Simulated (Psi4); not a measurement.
BrFSn (SMILES [F][Sn][Br]), singlet, at a GFN2-xTB geometry (such geometries of metal compounds can be far from the true shape) (core potentials on Sn).

Psi4 was given this input:
```
memory 2 GB

molecule mol {
0 1
Sn    0.431563   -0.363783    0.740093
F     1.584734   -1.439225   -0.598224
Br   -1.024022    0.889776   -0.903447
}

set {
  basis def2-svpd
  reference rks
}

energy('r2scan')
print_variables()
```

Q: What does this run give for the nuclear repulsion energy, number of basis functions?

A: 
| Item | Result |
|---|---|
| nuclear repulsion energy | 259.3196 Eh |
| number of basis functions | 96 |
